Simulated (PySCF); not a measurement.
Consider 2,2-dichloro-1,1,1-trifluoroethane, `FC(F)(F)C(Cl)Cl` (C2HCl2F3). Non-hydrogen atoms are numbered in `[F:1][C:2]([F:3])([F:4])[CH:5]([Cl:6])[Cl:7]`.

Level of theory: PBE0-D3(BJ)/def2-TZVP single points in PySCF, grid level 2; every species was optimised with PBE0-D3(BJ)/def2-SVP. Thermal corrections: GFN2-xTB frequencies, unscaled, ideal gas at 298.15 K and 1 bar, quasi-RRHO entropy. These were taken at the GFN2-xTB minima.

Question: Rank these bonds by dissociation enthalpy, weakest first.
A. F1–C2
B. C5–H
C. C2–C5
D. C5–Cl6

Answer: D (316 kJ/mol), C (350 kJ/mol), B (378 kJ/mol), A (513 kJ/mol).

Question: For C5–Cl6, what are ΔE (electronic) and ΔG(298 K) of the homolysis?

Answer: ΔE = 322 and ΔG = 270 kJ/mol, beside ΔH = 316 kJ/mol. The radicals are `FC(F)(F)[CH]Cl` and Cl•.

Note: spin-orbit coupling is left out of the energies, which matters for open shells on the heavier atoms.

The PySCF run behind this (8 atoms in its input) needed 8.4 min of wall time on one thread of Intel Xeon at 2.5 GHz, with a peak memory of 0.64 GiB. The host was shared with other jobs.
